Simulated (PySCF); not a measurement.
# What settings do to a single point of [ErBr4]−

The sound run of [ErBr4]− (singlet in the valence; each metal's 4f electrons, 11 of them, lie in its core potential, out of spins and levels) uses PySCF 2.14.0, RKS TPSS, Er lcecp-1-SVP with ECP57, Br def2-SVP; non-relativistic Hamiltonian with scalar-relativistic core potentials where named; density fitting; no spin-orbit coupling, grid (50, 194), threshold 1e-8 Eh and 55 cycles, at the relaxed geometry:

```xyz
5

Er    0.0000    0.0000    0.0000
Br    1.5473    1.5473    1.5473
Br   -1.5473   -1.5473    1.5473
Br    1.5473   -1.5473   -1.5473
Br   -1.5473    1.5473   -1.5473
```

There Er1 has a Mulliken charge of 0.80 e and the dipole about the centre of mass is 0.00 D. Each run below changes one thing and starts from free metal ions and neutral atoms unless it says otherwise; with 55 cycles, smearing, a level shift and second-order steps follow where DIIS fails, and their cycles count. Energy shifts count from the sound run. On f atoms grids over 110 angular points are at least (60, 302).

```csv
change,outcome,cycles,energy shift (eV),largest force component (eV/Å),charge on Er1 (e),dipole about the centre of mass (D)
threshold 1e-05,converged,7,0.0000,0.00,0.80,0.00
```

**Question.** One further run converged with energy shift (eV) 0.55, largest force component (eV/Å) 1.12, charge on Er1 (e) 0.63, dipole about the centre of mass (D) 0.00. Which change was it?
A. all coordinates × 0.94
B. start from a density of up to 30 smeared cycles (not counted)
C. grid (10, 14)

**Answer.** A.

**Question.** And the other changes listed?

**Answer.** 
```csv
change,outcome,cycles,energy shift (eV),largest force component (eV/Å),charge on Er1 (e),dipole about the centre of mass (D)
"grid (10, 14)",converged,10,-476.63,1.48,0.58,0.00
start from a density of up to 30 smeared cycles (not counted),converged,7,0.0000,0.00,0.80,0.00
```

Unsound on purpose, so not properties of the compound: grid (10, 14).

Forces carry noise of the integration grid, about 0.01 to 0.03 eV/Å.

No frequency check is given that shows the relaxed geometry to be a minimum. An lcecp potential fixes the number of 4f electrons, so in runs with it no electron can move into or out of that shell.

Time and hardware: 6 timed runs behind this (inputs of 5 atoms) took 17 to 79 s of wall time each (median 25 s), on 4 threads of Intel Xeon at 2.5 GHz (Skylake/Cascade Lake). The hosts were shared with other jobs, which can slow a run.
